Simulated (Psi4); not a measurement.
Cl2Mn, sextet, at a GFN2-xTB geometry (such geometries of metal compounds can be far from the true shape).

Psi4 was given this input:
```
memory 2 GB

molecule {
0 6
  Mn    0.00000000    0.00000000    0.00000000
  Cl    0.00000000    0.00000000    1.97614452
  Cl   -0.00000000   -0.00000000   -1.97614452
}

set basis 3-21g
set reference uks

energy('wb97m-v')
print_variables()
```

### Question
Give the total energy at the level WB97M-V/3-21G (Psi4).

### Answer
-2061.4115 Eh

### Question
Estimate the nuclear repulsion energy that WB97M-V/3-21G returns for this input.

### Answer
266.3098 Eh

### Question
What number of basis functions does WB97M-V/3-21G give?

### Answer
55

These values belong to the state on which the SCF converged, which isn't shown to be the lowest.
